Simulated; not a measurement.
```yaml
crystal:
  periodic: [false, false, false]
  atoms:
    - {symbol: O, position_ang: [-0.880610, 0.858789, -1.404348]}
    - {symbol: B, position_ang: [-0.233734, 0.558817, -0.271293]}
    - {symbol: B, position_ang: [0.419634, 0.259660, 1.086687]}
    - {symbol: C, position_ang: [0.364817, -0.930680, 0.191873]}
    - {symbol: H, position_ang: [-1.411191, 1.656390, -1.332525]}
    - {symbol: H, position_ang: [1.171669, 0.493244, 1.969112]}
    - {symbol: H, position_ang: [1.079219, -1.750366, 0.236615]}
    - {symbol: H, position_ang: [-0.417705, -1.202954, -0.531821]}
basis:
  gaussian: {orbitals: cc-pVTZ, nuclear_model: gaussian}
magnetization: {spin_polarized: true, initial_magnetization: 1}
hamiltonian: {xc: {name: BHLYP}, dispersion: d4, pseudopotentials: {relativity: none}}
output: {forces: true}
```

```sh
$ dft run in.yaml --threads 2 --pin off --events-out ev --progress --plain --max-ram 4352MiB
```

Shortened log:

```
Error: a molecule whose nuclei and cores have a total charge of 28 cannot have a net charge of 0 together with 1 unpaired electrons
```

In this input the number of unpaired electrons doesn't fit the electron count. The input was rejected before any iteration.
